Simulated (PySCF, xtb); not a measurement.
In(H)2(OEt) (C2H7InO), SMILES CC[O][InH2]. Other conformers were not sampled.

Harmonic wavenumbers (cm⁻¹) from xtb with GFN2-xTB at its own minimum, in rising order: 101, 127, 148, 286, 347, 358, 392, 493, 578, 833, 929, 1081, 1108, 1142, 1250, 1327, 1378, 1462, 1464, 1488, 1503, 1641, 2853, 2875, 2936, 2943, 3025.

What does B3LYP-D3(BJ)/def2-SVP (PySCF 2.14.0) give at its own minimum? (Estimate from the structure and the level; the computed values follow.)

38, 137, 152, 311, 381, 458, 515, 517, 571, 798, 904, 1089, 1160, 1176, 1297, 1375, 1405, 1459, 1465, 1491, 1793, 1821, 2957, 2983, 3014, 3094, 3103. Paired by order, the mean absolute difference is 62 cm⁻¹ and the zero-point energies are 48.7 and 50.7 kcal/mol.
